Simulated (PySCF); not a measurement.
How methods differ on the ionisation energy of Cf(86+)

Cf(86+) [Ne] 3s2 (1S) → Cf(87+) [Ne] 3s1 (2S), as a difference of total energies. Calculation: PySCF 2.14, in an even-tempered Gaussian basis (16 s from 34 bohr⁻², ratio 2.5; 13 p from 44 bohr⁻², ratio 2.5; 4 d from 160 bohr⁻², ratio 2.7; 4 f from 240 bohr⁻², ratio 2.7); the spin-free X2C one-electron Hamiltonian (Gaussian nucleus). Correlated levels: outer shells: 1s2 frozen; virtual orbitals above 40 to 60 times the deepest correlated orbital energy dropped. The calculations carry no spin-orbit coupling.

| method | ionisation energy (eV) |
| --- | --- |
| UHF | 14103.2 |
| LDA | 14109.1 |
| PBE | 14118.1 |
| PBE0 | 14114.6 |
| r2SCAN | 14103.0 |
| r2SCAN0 | 14103.4 |
| BP86 | 14117.5 |
| MP2 (outer shells) | 14106.2 |
| SCS-MP2 (outer shells) | 14106.4 |

**Question.** How much does correlation contribute at MP2 (outer shells)?

**Answer.** 14106.2 − (14103.2) = 3.0 eV, measured against UHF.

Breit and QED terms and the two-electron picture change are absent.

For comparison: 14080 ± 240 eV (theoretical estimate listed by NIST; NIST Atomic Spectra Database, ionization energies).
